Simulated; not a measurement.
ClFH$_{2}$SeSn, SMILES `[F][SnH]([Cl])[SeH]`. The species carries charge 0 and has multiplicity 1. Sn takes the def2 core potential.

```xyz
6

F    -1.6365   -0.8845    0.8452
Sn    0.1490   -0.2941    0.5001
Cl    0.1384    1.8647    1.3178
Se    0.5243   -0.2798   -1.9660
H     1.1816   -1.2963    1.3967
H    -0.3568    0.8900   -2.0938
```

Task: What are the harmonic wavenumbers in cm⁻¹ at PBE0-D4/def2-TZVP (finite differences of forces, unscaled)? (An estimate is asked.)

Result: Computed: 70, 115, 130, 150, 256, 383, 526, 557, 628, 656, 1985, 2441.

Task: Is this a minimum?

Result: Yes, all 12 modes are real.

Task: Give the ideal-gas thermochemistry at 298.15 K and 1 bar (rigid rotor, harmonic oscillator; point group C1, symmetry number 1).

Result: Zero-point energy 47.2 kJ/mol; H(298) − E = 68.4 kJ/mol; entropy 374.0 J/(mol·K), of which translation 177.9, rotation 122.6, vibration 73.5; G(298) − E = -43.1 kJ/mol. Modes under 100 cm⁻¹ are hindered rotations or soft bends, so the harmonic entropy is rough.

Task: And at 400, 500, 600, 800 and 1000 K?

Result: 
| T (K) | H − E (kJ/mol) | S (J/mol/K) | G − E (kJ/mol) |
| --- | --- | --- | --- |
| 400 | 78.7 | 403.6 | -82.7 |
| 500 | 89.4 | 427.5 | -124.3 |
| 600 | 100.5 | 447.7 | -168.1 |
| 800 | 123.6 | 480.9 | -261.1 |
| 1000 | 147.6 | 507.7 | -360.1 |

Task: Rotational constants (cm⁻¹)?

Result: 0.09167, 0.0341, 0.02786.

Wall times of runs on this molecule (6 atoms): PBE0-D4/def2-TZVP relaxation, 67 s; PBE0-D4/def2-TZVP vibrational analysis, 1.9 min. They ran on 4 threads of Arm Neoverse V1. The hosts were shared with other jobs. The program was a development build.
